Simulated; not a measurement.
Spin polarisation of the 7p4 shell in Lv. Start: [Rn] 5f14 6d10 7s2 7p(up 2, down 2); electrons of 7p are moved from spin down to spin up, other shells keep equal spins. All-electron calculation, scalar-relativistic Kohn-Sham, PBE, spin-polarised, spherical densities, point nucleus. Program: a radial shooting solver on a logarithmic mesh with Libxc functionals.

moment (Bohr magnetons)  E - E(0) (eV)  e(7p up) (eV)  e(7p down) (eV)  7s down minus up (eV)  6d down minus up (eV)  6p down minus up (eV)
0                                0.000         -5.180           -5.180                  0.000                  0.000                  0.000
0.5                             -0.034         -5.311           -5.037                  0.178                  0.057                  0.015
1                               -0.137         -5.429           -4.882                  0.356                  0.113                  0.029
1.5                             -0.308         -5.536           -4.713                  0.535                  0.171                  0.044
2                               -0.548         -5.630           -4.534                  0.715                  0.229                  0.058

At moment 2 the spin-polarisation energy is -0.548 eV and the 7p exchange splitting 1.096 eV, that is 0.548 eV per Bohr magneton; E = -I m^2/4 would give I = 0.548 eV.

Timing: 5 timed runs behind this needed 0.47 to 0.48 s of wall time each (median 0.48 s), on one thread (processor not recorded).
